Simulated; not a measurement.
The radon ion Rn73+, 13 electrons, occupied as [Ne] 3s2 3p1.

Calculated with a radial shooting solver on a logarithmic mesh with Libxc functionals: scalar-relativistic Kohn-Sham, LB94 model potential, spin-polarised, spherical densities, finite nucleus; open shells are filled with parallel spins first (spin-orbit coupling, left out, can overturn this in heavy ions); Fermi nuclear charge, rms radius 5.6915 fm.

Energy parts (eV):
part                   energy
kinetic             540281.26
electron-nucleus  -1020261.99
Hartree              33670.53
(The LB94 potential has no energy functional, so no total or exchange-correlation energy is given.)

Orbitals (lengths in bohr, moments of r in powers of bohr; r(max) is where P^2 peaks):
orbital,occ.,eigenvalue (eV),<r^4>,r(max),<r>
1s up,1,-105693.8,2.759e-07,0.009118,0.01501
1s down,1,-105693.7,2.759e-07,0.009118,0.01501
2s up,1,-24554.58,0.00003688,0.05308,0.06247
2s down,1,-24553.54,0.00003691,0.05310,0.06249
2p up,3,-21862.03,0.00003095,0.04450,0.05706
2p down,3,-21859.25,0.00003098,0.04451,0.05708
3s up,1,-10020.90,0.0009959,0.1434,0.1511
3s down,1,-10012.21,0.0009939,0.1433,0.1510
3p up,1,-9241.279,0.001040,0.1424,0.1505
3p down,0,-9233.099,0.001038,0.1423,0.1504

The highest occupied level is 3p up at -9241.3 eV. Spin moment in Bohr magnetons: 1. Summed over all electrons, <r^2> = 0.1120 bohr^2, which gives a Langevin (diamagnetic) susceptibility term of -0.0887 x 10^-6 cm^3/mol. The spin density at the nucleus is -114.2 e/bohr^3 (1s -88.2, 2s 202.6, 3s -228.5). For comparison, the ionisation energy in NIST's Atomic Spectra Database is 9780 eV (theoretical). In exact Kohn-Sham theory the highest level is minus the ionisation energy, but local and semilocal functionals leave it too shallow, through self-interaction and a potential that decays too fast; potentials with the right tail come closer.

Timing: the calculation behind this took 0.16 s of wall time on one thread (processor not recorded).
